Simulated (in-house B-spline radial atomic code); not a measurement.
## LDA exchange-only excitations of the dubnium ion Db⁵⁺

Method: LDA exchange-only. Computed with an all-electron radial atomic-structure program (B-spline basis): linear response of the closed shell [Rn] 5f14 with the functional's adiabatic kernel; scalar-relativistic (spin-free one-electron X2C), finite nucleus, no spin-orbit coupling, no double excitations, S, P, D and F terms only; shells from n = 4 respond. Only terms of natural parity with L up to 3 were computed.

Spin-orbit coupling is strong here, so these LS terms don't match observed levels.

Command:
```bash
python run_td.py task.json out
```
Settings (radii: box in bohr, nucleus in fm):
```
Z                        105
electrons                100
configuration            [Rn] 5f14
hamiltonian              x2c
method                   lda,
box_radius               16.35
rms_radius               5.95995
intervals                69
```

Cost of the run: 3.4 s on 1 thread of AMD EPYC 9R45 96-Core Processor (Zen 5), with other jobs on the host.

The lowest states, in the order of their Tamm-Dancoff energies; the method's threshold (minus the highest occupied level) is 74.71 eV. Labels give the largest channel, * marks a mixed state, and oscillator strengths are full-response dipole values. Semilocal kernels can invert the small singlet-triplet splittings of Rydberg terms. Energies in eV:

```json
{"state": "5f → 6d 3P", "full response": "?", "Tamm-Dancoff": "?", "oscillator strength": "-"}
{"state": "5f → 6d 3F", "full response": "26.033", "Tamm-Dancoff": "26.049", "oscillator strength": "-"}
{"state": "5f → 6d 1F", "full response": "26.724", "Tamm-Dancoff": "26.742", "oscillator strength": "-"}
{"state": "5f → 7s 3F", "full response": "28.132", "Tamm-Dancoff": "28.136", "oscillator strength": "-"}
{"state": "5f → 7s 1F", "full response": "28.355", "Tamm-Dancoff": "28.360", "oscillator strength": "-"}
{"state": "5f → 6d 1P", "full response": "28.208", "Tamm-Dancoff": "28.490", "oscillator strength": "0.318"}
{"state": "6p → 6d 3P", "full response": "38.20", "Tamm-Dancoff": "38.27", "oscillator strength": "-"}
{"state": "6p → 6d 3F", "full response": "38.82", "Tamm-Dancoff": "38.86", "oscillator strength": "-"}
{"state": "5f → 7p 3D", "full response": "?", "Tamm-Dancoff": "?", "oscillator strength": "-"}
{"state": "5f → 7p 1D", "full response": "40.23", "Tamm-Dancoff": "40.25", "oscillator strength": "-"}
{"state": "6p → 6d 1F", "full response": "40.65", "Tamm-Dancoff": "40.71", "oscillator strength": "-"}
{"state": "6p → 7s 3P", "full response": "41.35", "Tamm-Dancoff": "41.36", "oscillator strength": "-"}
{"state": "6p → 7s 1P", "full response": "41.82", "Tamm-Dancoff": "41.88", "oscillator strength": "0.115"}
{"state": "6p → 6d 1P", "full response": "45.44", "Tamm-Dancoff": "46.45", "oscillator strength": "5.2"}
{"state": "5f → 6f 3S", "full response": "50.71", "Tamm-Dancoff": "50.73", "oscillator strength": "-"}
{"state": "5f → 8s 3F", "full response": "50.96", "Tamm-Dancoff": "50.96", "oscillator strength": "-"}
{"state": "5f → 8s 1F", "full response": "51.03", "Tamm-Dancoff": "51.03", "oscillator strength": "-"}
{"state": "5f → 6f 3D", "full response": "51.15", "Tamm-Dancoff": "51.15", "oscillator strength": "-"}
{"state": "5f → 7d 3P", "full response": "51.37", "Tamm-Dancoff": "51.38", "oscillator strength": "-"}
{"state": "5f → 7d 3F", "full response": "51.46", "Tamm-Dancoff": "51.47", "oscillator strength": "-"}
{"state": "5f → 6f 1D", "full response": "51.48", "Tamm-Dancoff": "51.50", "oscillator strength": "-"}
{"state": "5f → 7d 1F", "full response": "51.61", "Tamm-Dancoff": "51.61", "oscillator strength": "-"}
```

Q: Where does 5f → 7p 3D lie?

A: At 39.85 eV in full response, 39.85 eV in Tamm-Dancoff.

Q: Where does 5f → 6d 3P lie?

A: At 25.566 eV in full response, 25.614 eV in Tamm-Dancoff.

Q: How large is the singlet-triplet splitting of 5f → 6d (F terms) in Tamm-Dancoff?

A: 0.694 eV, from the unrounded values.

Q: What polarisabilities and dispersion coefficient does the method give?

A: Dipole 3.608 bohr³, quadrupole 5.247 bohr⁵, C6 21.5 hartree·bohr⁶ for two such species.
